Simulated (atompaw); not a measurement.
# PBEsol PAW (atompaw) dataset for Zn (Z = 30), scalar-relativistic all-electron reference.

atompaw 4.2.0.5 input, output lines left out:

```
Zn 30
GGA-PBESOL scalarrelativistic loggrid 1500 logderivrange -11 5 401
4 4 3 0 0 0
4 1 0
0 0 0
c
c
v
v
c
v
v
v
2
1.20 1.00 0.80 0.80
n
n
y
0.8
n
custom rrkj gramschmidtortho gaussian
3 0.5 ultrasoft
0.95
1.20
0.85
1.20
1.20
0.75
```

All-electron outer shells of the reference configuration (PBEsol, scalar-relativistic, ld1.x):

```
shell  level (eV)  outermost node (bohr)  outermost maximum (bohr)
   2s    -1157.28                   0.07                      0.19
   2p    -1003.46                      –                      0.15
   3s     -128.92                   0.28                      0.59
   3p      -83.26                   0.25                      0.59
   3d      -10.17                      –                      0.56
   4s       -6.00                   0.85                      2.09
   4p       -1.07                   0.92                      3.04
```

Does the generator finish with these settings?

No. atompaw 4.2.0.5 stopped with "atompaw: The overlap operator has at least one negative eigenvalue!": the overlap operator built from these waves and projectors is not positive definite.

The atompaw run behind this lasted 7 s of wall time on one thread (processor not recorded).
